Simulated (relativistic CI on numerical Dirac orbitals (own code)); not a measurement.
# Sensitivity of the levels of Rf LXXVI to α and to the nuclear radius

Method of calculation: Dirac-Coulomb-Breit CI, orbitals from a KLI potential per configuration, derivatives by finite differences, unscaled Slater integrals, QED left out (own radial code, finite nucleus).

CI space (outside the closed core [Ar] 3d10): 4s, 4p, 4d, 4f, 5s, 5p, 5d, 5f. Levels of other configurations are missing.

With x = (α/α₀)² − 1 an excitation energy changes as ω = ω₀ + qx; K = 2q/ω₀ is the relative enhancement. Terms are leading LS components, so labels can repeat. The field-shift factor is F = δν/δ⟨r²⟩ for the transition from the lowest level.

Lowest level 4s 2S_1/2.

```csv
Level,ω₀ (cm⁻¹),q (cm⁻¹),F (GHz/fm²)
4p 2P°_1/2,1523844,459800,-42700
4p 2P°_3/2,6658198,8.508e+06,-51400
4d 2D_3/2,8730121,8.708e+06,-51300
4d 2D_5/2,9713630,9.762e+06,-51200
4f 2F°_5/2,11831258,9.723e+06,-50800
4f 2F°_7/2,12140653,1.002e+07,-50700
5s 2S_1/2,21129021,5.217e+06,-26700
5p 2P°_1/2,21875227,5.408e+06,-46600
5p 2P°_3/2,24327319,9.181e+06,-50800
5d 2D_3/2,25332600,9.273e+06,-50800
5d 2D_5/2,25818452,9.794e+06,-50700
5f 2F°_5/2,26771390,9.773e+06,-50500
5f 2F°_7/2,26942295,9.94e+06,-50500
```

At this charge energies of transitions that change n are usually good to better than 1 %, and those within a shell (Δn = 0) to a few per cent.

Which transition from the lowest level has the largest |K|?

4p 2P°_3/2 at 6658198 cm⁻¹, K = 2.56.
